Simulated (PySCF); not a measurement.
A side-by-side comparison of computed properties.

First species: C₄H₁₀BN.
InChI=1S/C4H10BN/c1-4-5-6(2)3/h4-5H,1H2,2-3H3

Second species: C2H12Ge2OSi.
SMILES: `C[C@@H]([GeH3])[GeH2][O][SiH3]`

Levels: wB97X-D/def2-SVPD for dipole moment, HOMO energy, LUMO energy, HOMO–LUMO gap, static isotropic polarisability and electronic spatial extent ⟨r²⟩ about the centre of nuclear charge; TDDFT wB97X-D/def2-SVPD for lowest singlet excitation; TDA wB97X-D/def2-SVPD for lowest triplet excitation (Tamm–Dancoff); ΔSCF wB97X-D/def2-SVPD for vertical ionisation energy; PBE0-D3(BJ)/def2-SVP for rotational constant A and rotational constant C. Geometries: PBE0-D3(BJ)/def2-SVP. Each structure is a single optimised conformer of the isolated species, non-relativistic unless stated. Electronic properties by PySCF.

The conformers computed, where there is a choice (atom-mapped SMILES and torsion angles):
- `[CH2:1]=[CH:2][BH:3][N:4]([CH3:5])[CH3:6]`: C1–C2–B3–N4 180°, C2–B3–N4–C5 180°
- `[CH3:1][C@@H:2]([GeH3:3])[GeH2:4][O:5][SiH3:6]`: C1–C2–Ge4–O5 -164°, C2–Ge4–O5–Si6 -69°

(1) Which of the two has the higher rotational constant A, and by how much?

(2) Which of the two has the higher LUMO energy, and by how much?

(3) Which has the higher T1 energy?

(4) Which of the two has the higher dipole moment, and by how much?

(5) Which of the two has the higher S1 energy, and by how much?

(6) Which has the higher HOMO energy?

(7) Which has the higher rotational constant C?

(8) Which of the two has the higher vertical ionisation energy, and by how much?

Results:

(1) The first: 8.185 GHz against 1.414 GHz, a difference of 6.771 GHz.

(2) The second: 1.52 eV against 1.10 eV, a difference of 0.42 eV.

(3) The second: 6.60 eV against 3.94 eV, a difference of 2.66 eV.

(4) The second: 1.89 D against 1.47 D, a difference of 0.42 D.

(5) The second: 6.87 eV against 6.05 eV, a difference of 0.82 eV.

(6) The first: -8.75 eV against -9.74 eV, a difference of 0.99 eV.

(7) The first: 1.536 GHz against 0.573 GHz, a difference of 0.963 GHz.

(8) The second: 9.77 eV against 8.85 eV, a difference of 0.92 eV.

On the first: The dipole equals about 4.9 × 10⁻³⁰ C·m (1 D = 3.33564 × 10⁻³⁰ C·m). The vertical singlet–triplet gap S1 − T1 is 2.11 eV (TDDFT singlet less Tamm–Dancoff triplet; S1: HOMO→LUMO, weight 0.97; T1: HOMO→LUMO, weight 0.68).

On the second: The polarisability is 17.00 Å³ as a volume (1 au = 0.148185 Å³), or 1.04 au for each of the 110 electrons. The ΔSCF ionisation energy exceeds −ε(HOMO) by 0.03 eV with wB97X-D. The calculation is non-relativistic and has no spin–orbit coupling, an omission that weighs most on germanium.

Wall time of the runs with 16 to 18 atoms in the input: TDDFT wB97X-D/def2-SVPD (2 runs), 77 s to 6.8 min each; PBE0-D3(BJ)/def2-SVP geometry optimisation (2 runs), 61 s to 8.1 min each. They ran on one thread of Arm Neoverse V2. Each time covers all that its run computed. The hosts were shared with other jobs, which can slow a run.
